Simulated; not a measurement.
## Nudged elastic band run: ClFGeH2O

Input file:

```yaml
crystal:
  periodic: [false, false, false]
  atoms:
    - { symbol: Ge, position_ang: [0.060181, -0.020276, 0.371979] }
    - { symbol: H, position_ang: [0.01516, -0.06194, 1.905573] }
    - { symbol: Cl, position_ang: [2.060607, 0.19837, -0.416836] }
    - { symbol: O, position_ang: [-0.987071, 1.293891, -0.187663] }
    - { symbol: H, position_ang: [-0.94386, 1.406114, -1.156866] }
    - { symbol: F, position_ang: [-0.530516, -1.529159, -0.290386] }
basis:
  gaussian: { orbitals: def2-SVP }
hamiltonian:
  xc: pbe
  dispersion: d4
neb:
  order_check: false
  images: 4
  f_tol: 0.03
  max_iterations: 60
  climbing: false
  final_atoms:
    - { symbol: Ge, position_ang: [-1.05018382, -0.11944596, 0.41831861] }
    - { symbol: H, position_ang: [1.88585936, -0.0005345, 2.06072014] }
    - { symbol: Cl, position_ang: [2.0992988, 0.0683399, 0.78108975] }
    - { symbol: O, position_ang: [-1.26911093, 1.38235672, -0.55684555] }
    - { symbol: H, position_ang: [-1.16608535, 1.18828889, -1.51163997] }
    - { symbol: F, position_ang: [-0.82527706, -1.23200505, -0.96584199] }
  initial_path:
    images:
      - { positions_ang: [[0.060181, -0.020276, 0.371979], [0.01516, -0.06194, 1.905573], [2.060607, 0.19837, -0.416836], [-0.987071, 1.293891, -0.187663], [-0.94386, 1.406114, -1.156866], [-0.530516, -1.529159, -0.290386]] }
      - { positions_ang: [[0.03447409, -0.01299764, 0.22593627], [0.31151795, -0.0220265, 1.77637567], [2.17385143, 0.10958826, -0.01276937], [-0.91901786, 1.35081976, -0.36252598], [-1.27847652, 1.32978697, -1.02699331], [-0.6478481, -1.46817085, -0.37422229]] }
      - { positions_ang: [[0.00876718, -0.00571928, 0.07989355], [0.6078759, 0.017887, 1.64717834], [2.28709587, 0.02080651, 0.39129727], [-0.85096472, 1.40774853, -0.53738896], [-1.61309304, 1.25345995, -0.89712062], [-0.7651802, -1.40718271, -0.45805857]] }
      - { positions_ang: [[-0.21330578, -0.02555327, 0.08916147], [0.98201578, 0.0301681, 1.67820777], [2.29483423, -0.00519951, 0.63088242], [-0.9073727, 1.42544167, -0.61122547], [-1.65753811, 1.20989493, -0.96807542], [-0.82413241, -1.34775192, -0.59314977]] }
      - { positions_ang: [[-0.6317448, -0.07249962, 0.25374004], [1.43393757, 0.0148168, 1.86946396], [2.19706652, 0.0315702, 0.70598609], [-1.08824182, 1.4038992, -0.58403551], [-1.41181173, 1.19909191, -1.23985769], [-0.82470474, -1.28987848, -0.77949588]] }
      - { positions_ang: [[-1.05018382, -0.11944596, 0.41831861], [1.88585936, -0.0005345, 2.06072014], [2.0992988, 0.0683399, 0.78108975], [-1.26911093, 1.38235672, -0.55684555], [-1.16608535, 1.18828889, -1.51163997], [-0.82527706, -1.23200505, -0.96584199]] }
```

Run as:

```bash
$ dft run input.yaml --threads 2 --pin off --max-ram 3072MiB --backend cpu --events-out ev --progress --plain --runs-dir out
```

Output, in part (warnings, iteration lines, the closing report on the highest movable image, with atoms numbered from 0):

```
NEB end point (image 0): max|allowed force component| = 1.029e-2 eV/Å (the criterion of neb.relax_end_points is 1.000e-2)
NEB end point (image 5): max|allowed force component| = 2.034e-2 eV/Å (the criterion of neb.relax_end_points is 1.000e-2)
NEB iter   1: max|band force component| = 2.093e1 eV/Å  barrier→ = 3.9008 eV  barrier← = 2.9920 eV  Δτ_max = 0.2000 Å  (163 SCF iters)
NEB iter   2: max|band force component| = 3.016e0 eV/Å  barrier→ = 2.2995 eV  barrier← = 1.3906 eV  Δτ_max = 0.1932 Å  (127 SCF iters)
NEB iter   3: max|band force component| = 1.251e0 eV/Å  barrier→ = 1.7993 eV  barrier← = 0.8904 eV  Δτ_max = 0.1995 Å  (122 SCF iters)
NEB iter   4: max|band force component| = 1.192e0 eV/Å  barrier→ = 1.5380 eV  barrier← = 0.6292 eV  Δτ_max = 0.1000 Å  (120 SCF iters)
NEB iter   5: max|band force component| = 4.161e-1 eV/Å  barrier→ = 1.5050 eV  barrier← = 0.5961 eV  Δτ_max = 0.1762 Å  (113 SCF iters)
NEB iter   6: max|band force component| = 5.130e-1 eV/Å  barrier→ = 1.6071 eV  barrier← = 0.6983 eV  Δτ_max = 0.0913 Å  (126 SCF iters)
NEB iter   7: max|band force component| = 3.964e-1 eV/Å  barrier→ = 1.5056 eV  barrier← = 0.5967 eV  Δτ_max = 0.0812 Å  (113 SCF iters)
NEB iter   8: max|band force component| = 1.814e-1 eV/Å  barrier→ = 1.5860 eV  barrier← = 0.6772 eV  Δτ_max = 0.0171 Å  (109 SCF iters)
NEB iter   9: max|band force component| = 8.973e-2 eV/Å  barrier→ = 1.6101 eV  barrier← = 0.7012 eV  Δτ_max = 0.0084 Å  (104 SCF iters)
NEB iter  10: max|band force component| = 2.419e-2 eV/Å  barrier→ = 1.6201 eV  barrier← = 0.7113 eV  Δτ_max = 0.0000 Å  (218 SCF iters)
Total energy: -73805.37827550 eV, -2712.2976245424 hartree
Atom 0 at    -0.205114     0.015451     0.457732 Å, force     1.077252     0.088892    -0.443638 eV/Å
Atom 1 at     0.780779    -0.040440     1.663672 Å, force    -1.214044    -0.061495     0.750233 eV/Å
Atom 2 at     2.125008     0.090305     0.146754 Å, force    -0.035091     0.046915    -0.831626 eV/Å
Atom 3 at    -1.023246     1.401069    -0.307408 Å, force     0.095584    -0.072463     0.148823 eV/Å
Atom 4 at    -1.216803     1.165884    -1.241880 Å, force     0.002528     0.020557     0.144533 eV/Å
Atom 5 at    -0.786123    -1.345268    -0.493069 Å, force     0.073772    -0.022406     0.231675 eV/Å
Dipole moment:    -0.372198     0.068222     0.114733 e Å
```

The forces met the threshold. Neighbouring images differ by up to 1.4 eV, so the band resolves the path poorly. No image climbed, so the highest image needn't sit at the top of the path. The orbitals stay closed-shell, which can raise the energy where a bond breaks towards radicals; this wasn't checked here.

Final band (atoms are numbered from 1 in the order of the input):

```
image  path coordinate (Å)  energy (kcal/mol)  Ge1–H2 (Å)  Ge1–Cl3 (Å)  H2–Cl3 (Å)
    0                 0.00                0.0        1.53         2.16        3.11
    1                 0.63                6.0        1.53         2.17        2.69
    2                 1.27               37.4        1.56         2.35        2.03
    3                 1.90               32.3        1.89         2.70        1.44
    4                 2.54               22.3        2.64         3.13        1.30
    5                 3.17               21.0        3.37         3.18        1.30
```

Run time: 54 s on 2 threads of Arm Neoverse V1, with other jobs on the host, peak memory 0.13 GiB.
